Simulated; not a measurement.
Reaction (cleavage of the B–B bond): `BBC` + `NC[SiH3]` → `CBNC[SiH3]` + BH₃

Gas-phase electronic energies from the program, PBE0-D4/def2-TZVP geometries. CCSD(T)/CBS adds triple-zeta CCSD(T) − MP2 to the extrapolated MP2 energy (def2 sets, frozen cores). This one scheme is used for every species. DFT in def2-TZVPP. Each species was taken in one conformer, which may not be the lowest.

```json
{"level": "r2SCAN-D4", "ΔE (eV)": "-1.51"}
{"level": "ωB97M-V", "ΔE (eV)": "-1.59"}
{"level": "r2SCAN", "ΔE (eV)": "-1.50"}
{"level": "PBE0", "ΔE (eV)": "-1.48"}
{"level": "HF/def2-TZVPP", "ΔE (eV)": "-1.58"}
{"level": "MP2/def2-TZVPP", "ΔE (eV)": "-1.72"}
{"level": "CCSD/def2-TZVPP", "ΔE (eV)": "-1.61"}
{"level": "CCSD(T)/def2-TZVPP", "ΔE (eV)": "-1.64"}
```

**Question.** What does CCSD(T)/CBS give? (Best estimate.)

**Answer.** Computed: -1.61 eV. The listed levels differ from it by 0.10, 0.02, 0.11, 0.13, 0.03, -0.11, 0.00, -0.03 eV.

Largest T1 diagnostic among the species: 0.012.

In def2-TZVPP, CCSD(T) changes the Hartree–Fock value by −0.06 eV (the triples alone add −0.03 eV) and MP2 changes it by −0.13 eV. From PBE to PBE0 (25 % exact exchange), in def2-TZVPP and without D4, ΔE moves by −0.04 eV.

CCSD(T)/CBS has its own doubt, a few kJ/mol and more with outer-core shells, so smaller differences from it don't rank the levels.

Wall times of runs on species here (4 to 15 atoms): PBE0-D4/def2-TZVPP single point (4 runs), 0.45 to 2.3 s each on 2 to 4 threads; PBE0-D4/def2-TZVP vibrational analysis (3 runs), 3.5 to 81 s each on 2 threads. They ran on various Arm Neoverse and Intel Xeon processors (where recorded). Some hosts were shared, so the times are rough. The program was a development build.
